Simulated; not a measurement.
`[F][GeH]([F])[Cl]` + `CCO[Si](O)(O)O` → `CC[O][GeH]([F])[F]` + `O[Si](O)(O)Cl`  (redistribution)

Computed with an electronic-structure code on PBE0-D4/def2-TZVP structures; ΔE is electronic, products minus reactants. CCSD(T)/CBS adds triple-zeta CCSD(T) − MP2 to the extrapolated MP2 energy (def2 sets, frozen cores). Functionals use def2-TZVPP. For Ge outer-core shells are correlated without core-valence functions, which leaves a few kJ/mol of doubt a bond. Scalar relativity is left out up to krypton. Each species was taken in one conformer, which may not be the lowest.

```
             level  ΔE (kJ/mol)  difference from CCSD(T)/CBS
         r2SCAN-D4         42.0                          1.1
           ωB97X-V         42.5                          1.6
           ωB97M-V         44.4                          3.5
            r2SCAN         41.3                          0.4
              PBE0         41.2                          0.3
    MP2/def2-TZVPP         38.9                         -2.0
SCS-MP2/def2-TZVPP         39.9                         -1.0
   CCSD/def2-TZVPP         43.4                          2.5
    MP2/def2-QZVPP         38.2                         -2.7
      HF/CBS(def2)         47.7                          6.8
       CCSD(T)/CBS         40.9                            0
```

Largest T1 diagnostic among the species: 0.012.

From PBE to PBE0 (25 % exact exchange), in def2-TZVPP and without D4, ΔE moves by +3.1 kJ/mol. In def2-TZVPP, CCSD(T) changes the Hartree–Fock value by −5.4 kJ/mol (the triples alone add −1.2 kJ/mol) and MP2 changes it by −8.7 kJ/mol.

CCSD(T)/CBS has its own doubt, a few kJ/mol and more with outer-core shells, so smaller differences from it don't rank the levels.

Wall-clock times of runs on species here (5 to 15 atoms): PBE0-D4/def2-TZVPP single point (4 runs), 2 to 17 s each on 2 to 4 threads, plus one NVIDIA H100 GPU for 2 of the runs; PBE0-D4/def2-TZVP vibrational analysis (3 runs), 49 s to 2.6 min each on 2 to 4 threads, plus one NVIDIA H100 GPU for one of the runs. The processor was AMD EPYC 7R13 (where recorded). Some hosts and some GPUs were shared, and the program was a development build.
